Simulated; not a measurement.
O4+, configuration [He] 2s1.5 2p0.5 (fractional occupations, a model configuration).

Calculated with a radial shooting solver on a logarithmic mesh with Libxc functionals: Dirac Kohn-Sham, exchange-only B88, spin-unpolarised, spherical densities, point nucleus; open shells fill j = l - 1/2 first.

Energy parts (eV):
| part | energy |
|---|---|
| total | -1851.969 |
| kinetic | 1855.064 |
| electron-nucleus | -4008.001 |
| Hartree | 462.503 |
| exchange | -161.535 |

Orbitals (lengths in bohr, moments of r in powers of bohr; <r^-3> diverges for s and p1/2):
orbital,occ.,eigenvalue (eV),<r^4>,<r^-3>
1s1/2,2,-618.7524,0.007369,-
2s1/2,1.5,-101.1677,1.797,-
2p1/2,0.5,-87.7426,1.571,-
2p3/2,0,-87.6690,1.576,9.746

The highest occupied level is 2p1/2 at -87.743 eV. The density falls to 0.001 e/bohr^3 at r = 2.14 bohr.

Cost: the calculation behind this took 0.05 s on one thread (processor not recorded).
